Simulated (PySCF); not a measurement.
C₅H₆O₂, SMILES C#CCC1OCO1. Geometry: PBE0-D3(BJ)/def2-SVP. The structure was generated by enumeration, and PubChem lists no compound with its InChIKey, so it may never have been made. The values are those of a single conformer.

Computed equilibrium geometry at PBE0-D3(BJ)/def2-SVP (PySCF confirms it by a frequency run) as a Z-matrix, and its point group (one conformer of several):
point group Cs.
```
C
H 1 1.1106
O 1 1.4107 2 112.38
O 1 1.4107 2 112.38 3 103.38
C 3 1.4110 1 86.98 2 114.80
H 5 1.1064 3 113.21 1 117.79
H 5 1.1084 6 110.46 3 -127.89
C 1 1.5194 2 109.41 3 -128.31
H 8 1.1033 1 107.82 2 -57.50
H 8 1.1033 9 106.83 1 -115.67
C 8 1.4552 9 110.31 10 -119.91
C 11 1.2101 10 150.79 8 -179.42
H 12 1.0741 10 161.25 8 179.89
```
